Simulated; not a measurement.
Fm, configuration [Rn] 5f12 7s1 6d1 (not the ground configuration). Method: scalar-relativistic Kohn-Sham, PBEsol, spin-unpolarised, spherical densities, point nucleus; computed with a radial shooting solver on a logarithmic mesh with Libxc functionals. Some entries of the table are withheld. Estimate them.

orbital  occ.  eigenvalue (eV)  <1/r> (bohr^-1)
1s          2        -142949.1            145.0
2s          2        -27620.57            34.16
2p          6        -22140.82            26.91
3s          2        -7152.426              (1)
3p          6        -5662.229              (2)
3d         10        -4545.883            9.592
4s          2        -1906.157            5.454
4p          6        -1421.908            4.665
4d         10        -996.7105            4.207
4f         14        -566.5565            3.869
5s          2        -437.4068            2.525
5p          6        -282.1350            2.137
5d         10        -136.5446            1.794
6s          2         -60.2246            1.063
6p          6         -25.0642           0.8021
5f         12          -5.0890            1.207
7s          1          -4.2524           0.3245
6d          1          -0.7053           0.3273

Answer. 
(1) 3s <1/r> (bohr^-1): 12.45
(2) 3p <1/r> (bohr^-1): 10.45

The calculation behind this took 0.26 s (wall time) on one thread (processor not recorded).
